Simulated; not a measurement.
Species: Cd III. Configuration: [Kr] 4d10.

All-electron calculation, Dirac Kohn-Sham, PBEsol, spin-unpolarised, spherical densities, point nucleus. Program: a radial shooting solver on a logarithmic mesh with Libxc functionals.

Energy parts (eV):
total: -152178.597
kinetic: 159568.623
electron-nucleus: -368440.847
Hartree: 60819.143
exchange-correlation: -4125.516

Orbitals (lengths in bohr, moments of r in powers of bohr; r(90%) holds 90 % of the orbital's charge):
[
 {"orbital": "1s1/2", "occ.": "2", "eigenvalue (eV)": "-26514.06", "<r^4>": "4.070e-06", "<r>": "0.03041", "r(90%)": "0.0546", "<1/r>": "50.63"},
 {"orbital": "2s1/2", "occ.": "2", "eigenvalue (eV)": "-3951.414", "<r^4>": "0.0007170", "<r>": "0.1313", "r(90%)": "0.203", "<1/r>": "11.69"},
 {"orbital": "2p1/2", "occ.": "2", "eigenvalue (eV)": "-3680.386", "<r^4>": "0.0004652", "<r>": "0.1112", "r(90%)": "0.182", "<1/r>": "11.67"},
 {"orbital": "2p3/2", "occ.": "4", "eigenvalue (eV)": "-3488.078", "<r^4>": "0.0005397", "<r>": "0.1164", "r(90%)": "0.189", "<1/r>": "10.93"},
 {"orbital": "3s1/2", "occ.": "2", "eigenvalue (eV)": "-751.5477", "<r^4>": "0.03310", "<r>": "0.3583", "r(90%)": "0.528", "<1/r>": "4.102"},
 {"orbital": "3p1/2", "occ.": "2", "eigenvalue (eV)": "-642.9311", "<r^4>": "0.03254", "<r>": "0.3496", "r(90%)": "0.527", "<1/r>": "4.010"},
 {"orbital": "3p3/2", "occ.": "4", "eigenvalue (eV)": "-608.5889", "<r^4>": "0.03661", "<r>": "0.3606", "r(90%)": "0.542", "<1/r>": "3.830"},
 {"orbital": "3d3/2", "occ.": "4", "eigenvalue (eV)": "-416.2013", "<r^4>": "0.03249", "<r>": "0.3328", "r(90%)": "0.526", "<1/r>": "3.670"},
 {"orbital": "3d5/2", "occ.": "6", "eigenvalue (eV)": "-409.2204", "<r^4>": "0.03372", "<r>": "0.3363", "r(90%)": "0.531", "<1/r>": "3.624"},
 {"orbital": "4s1/2", "occ.": "2", "eigenvalue (eV)": "-124.6400", "<r^4>": "1.156", "<r>": "0.8795", "r(90%)": "1.28", "<1/r>": "1.582"},
 {"orbital": "4p1/2", "occ.": "2", "eigenvalue (eV)": "-89.8166", "<r^4>": "1.606", "<r>": "0.9392", "r(90%)": "1.39", "<1/r>": "1.460"},
 {"orbital": "4p3/2", "occ.": "4", "eigenvalue (eV)": "-83.9773", "<r^4>": "1.835", "<r>": "0.9702", "r(90%)": "1.43", "<1/r>": "1.402"},
 {"orbital": "4d3/2", "occ.": "4", "eigenvalue (eV)": "-30.8666", "<r^4>": "6.527", "<r>": "1.242", "r(90%)": "1.96", "<1/r>": "1.081"},
 {"orbital": "4d5/2", "occ.": "6", "eigenvalue (eV)": "-30.1474", "<r^4>": "6.907", "<r>": "1.259", "r(90%)": "1.99", "<1/r>": "1.066"}
]

The highest occupied level is 4d5/2 at -30.147 eV. Summed over all electrons, <r^2> = 29.54 bohr^2, which gives a Langevin (diamagnetic) susceptibility term of -23.4 x 10^-6 cm^3/mol.

Time and hardware: the run behind this needed 0.16 s of wall time on one thread (processor not recorded).
